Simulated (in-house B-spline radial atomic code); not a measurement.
Response and correlation of Fr23+

Closed shell [Kr] 4d10 4f14 5s2 (5p1/2)2. Computed with an all-electron radial atomic-structure program (B-spline basis): Dirac-Hartree-Fock, relativistic RPA (time-dependent Dirac-Hartree-Fock) for the response and second-order many-body perturbation theory for correlation, no-pair Dirac-Coulomb Hamiltonian, finite nucleus.

The shells are closed in jj coupling only; the real ground state mixes other jj configurations.

```tsv
multipole (bohr³, bohr⁵, bohr⁷)	uncoupled	coupled RPA
dipole	0.22932	0.20824
quadrupole	0.11257	0.13608
octupole	0.0461	?
```

**Question.** What is the coupled octupole polarisability?

**Answer.** 0.050665 atomic units, +10 % against the uncoupled value.

**Question.** Which subshells carry the dipole polarisability?

**Answer.** 5s1/2 44.6 %, 5p1/2 38.0 %, 4f7/2 8.5 %.

**Question.** What does the dipole shielding factor come to?

**Answer.** The dipole shielding factor is 0.735, against the exact N/Z = 64/87 = 0.736 of the non-relativistic theorem.

Dipole polarisability at imaginary frequency:

```
u (Eh)  α(iu) (bohr³)
     0         0.2082
  5.88         0.1095
  17.6        0.04127
  35.3        0.01833
  58.8       0.008879
   118       0.002893
   235       0.000869
   588      0.0001568
```

**Question.** What dispersion coefficients follow for two such ions (the dispersion part alone)?

**Answer.** C6 = (3/π)∫α(iu)²du = 0.2254 hartree·bohr⁶ and C8 = 0.5947 hartree·bohr⁸.

Lowest J = 1 odd-parity excitations:

```tsv
energy (eV)	oscillator strength	leading channel	weight
107.52	0.896	5s1/2 → p3/2	0.964
141.08	2.54	5p1/2 → d3/2	0.975
254.83	0.224	5p1/2 → s1/2	0.998
270.28	0.0965	4f5/2 → d3/2	0.845
277.09	0.777	4f7/2 → d5/2	0.794
283.03	0.114	4f5/2 → d5/2	0.933
337.22	0.138	5s1/2 → p1/2	0.873
346.08	0.000395	5p1/2 → d3/2	0.872
```

Second-order correlation energy by the highest angular momentum of the excited pair (hartree): s -0.03428, p -0.2942, d -0.7647, f -1.323, g -1.256, h -0.4493, i -0.2068, k -0.1037.

**Question.** What is the second-order correlation energy at the partial-wave limit?

**Answer.** The listed waves sum to -4.4327 hartree; extrapolating the increments as (l + 1/2)⁻⁴ gives -4.6447 hartree, -1.97 eV per electron.

Cost: the run behind this took 8.6 s on one thread (processor not recorded).
